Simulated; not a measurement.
The numbers below are computed, except where a source is named.
Kinetic energies: the exact non-interacting value of the Kohn-Sham orbitals and orbital-free approximations, as 100 (|E| - |E exact|)/|E exact|, negative where the magnitude is too small. Species: Zn [Ar] 3d10 4s2; Zr28+ [Ne] 3s2; Si2+ [Ne] 3s2; Ti11+ [Ne] 3s1. Code: a radial shooting solver on a logarithmic mesh with Libxc functionals. Model: non-relativistic Kohn-Sham, PBE, spin-polarised, spherical densities, point nucleus. Every spin shell is full or empty, so the densities are truly spherical. Functionals are evaluated on that one density, not self-consistently.

| functional | Zn | Zr28+ | Si2+ | Ti11+ |
|---|---|---|---|---|
| exact (hartree) | 1777.93 | 2976.20 | 287.939 | 801.214 |
| Thomas-Fermi | -6.35 | -6.62 | -7.56 | -6.84 |
| TF + vW/9 | -0.87 | -0.52 | -0.50 | -0.29 |
| TF + vW/5 | +3.52 | +4.35 | +5.15 | +4.95 |
| revAPBEK | +0.23 | +0.58 | +0.69 | +0.83 |
| Thakkar | -0.55 | -0.16 | +0.01 | +0.12 |
| LKT | +23.34 | +27.14 | +32.44 | +29.92 |
| PG1 | +18.48 | +21.87 | +26.40 | +24.32 |
| DePristo-Kress | -0.19 | +0.08 | +0.03 | +0.35 |
| Ernzerhof | -0.48 | +0.03 | +0.20 | +0.41 |

Time and hardware: 4 timed runs behind this took 0.16 to 0.28 s of wall time each, on one thread (processor not recorded).
